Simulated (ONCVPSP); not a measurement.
**Cutoff test, Pa (Z = 91), ONCV**

```
Element                 : Pa (Z = 91)
Generator               : ONCVPSP 4.0.1
Type                    : optimised norm-conserving Vanderbilt (ONCV)
Functional              : PBE
Relativity              : scalar-relativistic
Frozen core             : [Xe] 4f14 5d10
Valence charge          : 13
Reference configuration : 5f2 6s2 6p6 6d1 7s2
Partial waves           : 6s+7s: rc 2.75 bohr, ncon 3, nbas 7, qcut 4.5 1/bohr, 2 projectors; 6p: rc 2.00 bohr, ncon 4, nbas 9, qcut 4.3 1/bohr, 3 projectors, debl 0.5 Ha; 6d: rc 3.40 bohr, ncon 5, nbas 10, qcut 4 1/bohr, 2 projectors, debl 2.1 Ha; 5f: rc 1.50 bohr, ncon 4, nbas 9, qcut 12.4 1/bohr, 2 projectors, debl 3.6 Ha
Local potential         : polynomial inside 0.95 bohr (lpopt 5, dvloc0 0 Ha)
Core correction         : polynomial model core, fcfact 0.35
```

In the p channel the program set the typed energies aside and used -0.823, 0.250, 0.750 Ha.

Q: For each optimised wave give the share of its norm inside rc, the residual kinetic energy above qcut (Ha) and the cutoffs (Ha) for errors of 10, 1, 0.1 and 0.01 mHa per electron.

A:

| wave | norm inside rc | residual KE | 10 mHa | 1 mHa | 0.1 mHa | 0.01 mHa |
| --- | --- | --- | --- | --- | --- | --- |
| 6s | 0.984 | 8.1e-07 | 2.4 | 5.8 | 7.5 | 8.8 |
| 7s | 0.137 | 2.3e-06 | 2.0 | 6.0 | 8.0 | 9.3 |
| 6p | 0.632 | 2.1e-03 | 6.5 | 15.4 | 62.6 | 73.0 |
| p projector 2 | 0.116 | 1.3e-03 | 4.2 | 9.6 | 25.7 | 63.0 |
| p projector 3 | 0.070 | 1.5e-03 | 4.2 | 9.8 | 23.1 | 59.0 |
| 6d | 0.603 | 1.5e-07 | 3.2 | 4.5 | 5.6 | 6.5 |
| d projector 2 | 0.228 | 3.1e-05 | 4.5 | 6.1 | 7.3 | 10.7 |
| 5f | 0.550 | 2.8e-07 | 40.1 | 50.0 | 58.0 | 64.6 |
| f projector 2 | 0.101 | 2.5e-07 | 42.4 | 53.1 | 61.6 | 68.1 |

The occupied waves need 50 Ha and 63 Ha for 1 and 0.1 mHa. Note: ghosts flagged at negative energy: s at -375.3 eV, p at -104.5 eV, d at -28.9 eV; GHOST(+) flagged for s at 47.4 eV. A true bound ghost makes a file unfit for plane-wave use. 1 of 4 tests not solved or not reliable.

The ONCVPSP run behind this needed 12 s on one thread (processor not recorded).
